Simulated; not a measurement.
`[CH3][Ge]([OH])([F])[F]` → `CF` + `[OH][Ge][F]` at 700 K and 1 bar (germylene formation by 1,1-elimination).

Isolated molecules relaxed with PBE0-D4/def2-TZVP; ΔE leaves out vibrations. CCSD(T)/CBS adds triple-zeta CCSD(T) − MP2 to the extrapolated MP2 energy (def2 sets, frozen cores). This one scheme is used for every species. For Ge outer-core shells are correlated without core-valence functions, which leaves a few kJ/mol of doubt a bond. Scalar relativity is left out up to krypton. Each species was taken in one conformer, which may not be the lowest.

```
                  species  CCSD(T)/CBS energy (Eh)  H − E (kJ/mol)  S (J/(mol·K))
`[CH3][Ge]([OH])([F])[F]`              -2391.46120           221.6          469.4
                     `CF`               -139.63461           133.6          263.9
            `[OH][Ge][F]`              -2251.74560            79.1          334.9
```

H − E and S are ideal-gas, rigid-rotor, harmonic terms from PBE0-D4/def2-TZVP, for one conformer and one mirror image of each species. 1 Eh = 2625.50 kJ/mol, R = 8.31446 J/(mol·K).

Task: By hand: ΔE, ΔH, ΔS and ΔG.

Result: ΔE = (-139.63461) + (-2251.74560) − (-2391.46120) = 0.08099 Eh = 212.6 kJ/mol. Δ(H − E) = 133.6 + 79.1 − 221.6 = -8.9, so ΔH = 203.7 kJ/mol. ΔS = 263.9 + 334.9 − 469.4 = 129.4 J/(mol·K). ΔG = 203.7 − 700 × (129.4)/1000 = 113.1 kJ/mol.

Task: By hand: the equilibrium constant, and the temperature at which ΔG would vanish if ΔH and ΔS stayed fixed.

Result: log₁₀ K = −ΔG/(RT ln 10) = -8.4. ΔG = 0 at ΔH/ΔS = 1574 K.

The number of gas molecules changes by +1, which sets the sign of ΔS. A doubt of 5 kJ/mol in ΔE shifts log₁₀ K by 0.4 here. Other conformers and mirror images would add mixing entropy, several J/(mol·K) or more a flexible species. These are equilibria of isolated gas molecules and say nothing of rates. Largest T1 diagnostic: 0.015 (customary marks: 0.02 for closed shells, 0.045 for open ones).

Wall-clock times of runs on species here (4 to 9 atoms): PBE0-D4/def2-TZVP relaxation (3 runs), 4.2 to 28 s each; PBE0-D4/def2-TZVP vibrational analysis (3 runs), 7.5 s to 1.7 min each. They ran on 2 to 4 threads (processor not recorded). The program was a development build.
